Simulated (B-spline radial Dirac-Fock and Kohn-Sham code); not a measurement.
## What relativity does to the binding energies of Rn¹⁹⁺

System: Rn¹⁹⁺ in the configuration [Kr] 4d10 4f14 5s2 5p5.

Both columns are ΔSCF binding energies of the configuration average from a radial finite-basis atomic code: non-relativistic Hartree-Fock with a point nucleus, and Dirac-Fock with a finite nucleus and the Coulomb interaction alone, averaged over the two j levels with weights 2j+1.

| shell | Hartree-Fock (eV) | Dirac-Fock (eV) | shift (eV) | shift (%) |
| --- | --- | --- | --- | --- |
| 1s | 88253.0 | 99423.3 | +11170.26 | +12.66 |
| 2s | 15534.1 | 18579.2 | +3045.15 | +19.60 |
| 2p | 14980.1 | 16020.9 | +1040.82 | +6.95 |
| 3s | 4160.4 | 4936.6 | +776.21 | +18.66 |
| 3p | 3894.1 | 4191.9 | +297.80 | +7.65 |
| 3d | 3403.8 | 3380.8 | -23.06 | -0.68 |
| 4s | 1321.8 | 1528.5 | +206.66 | +15.63 |
| 4d | 977.9 | 971.1 | -6.85 | -0.70 |
| 4f | 673.1 | 649.2 | -23.90 | -3.55 |
| 5s | 547.9 | 603.0 | +55.00 | +10.04 |
| 5p | 497.1 | 516.3 | +19.17 | +3.86 |

Relativity binds 1s, 2s, 2p, 3s, 3p, 4s, 5s, 5p more strongly, among those listed most of all 2s in relative terms, and 3d, 4d, 4f more weakly, because the contracted s and p shells screen the nucleus better.

Values without a named source are computed, but for edge energies of neutral atoms, which are taken from tables.
